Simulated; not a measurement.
`O=C=[N][Zr]([F])([F])[N]=C=O`. The species carries charge 0 and has multiplicity 1. Zr: def2 effective core potential. The structure was optimised at the PBE0-D4/def2-TZVP level. It is one conformer, not always the lowest.

```xyz
9

O     1.777   -0.174    3.470
C     1.459   -0.200    2.353
N     1.128   -0.227    1.196
Zr    0.585   -0.278   -0.754
F     1.704    0.872   -1.756
F     0.756   -2.042   -1.415
N    -1.339    0.328   -0.923
C    -2.483    0.687   -1.033
O    -3.586    1.034   -1.138
```

What is the dipole moment at PBE/def2-TZVPP? (Estimate.)

The calculation gave: 0.50 D, with components (0.29, -0.14, -0.38) D in this frame, pointing from negative to positive charge.

And with r2SCAN, B3LYP, ωB97M-V? (Best estimate.)

The program gave: r2SCAN 0.52 D, B3LYP 0.51 D, ωB97M-V 0.60 D.

Give the Mulliken charges with PBE, ωB97M-V, B3LYP in def2-TZVPP. (Best estimate.)

The calculation gave: 
```
atom    PBE  ωB97M-V  B3LYP
  O1  -0.14    -0.21  -0.18
  C2   0.13     0.28   0.21
  N3  -0.39    -0.52  -0.47
 Zr4   1.46     1.64   1.65
  F5  -0.33    -0.37  -0.37
  F6  -0.33    -0.37  -0.37
  N7  -0.39    -0.52  -0.47
  C8   0.13     0.28   0.21
  O9  -0.14    -0.21  -0.18
```

B3LYP here is the variant with VWN-RPA as its local correlation; programs differ in this.

Wall-clock times of runs on this molecule (9 atoms): PBE0-D4/def2-TZVPP single point, 6 s; B97M-V/def2-TZVPP single point, 13 s; wB97M-V/def2-TZVPP single point, 22 s; PBE0-D4/def2-TZVP relaxation, 90 s; PBE0-D4/def2-TZVP vibrational analysis, 4.8 min. They ran on 4 threads of Arm Neoverse V1. The hosts were shared, and the program was a development build.
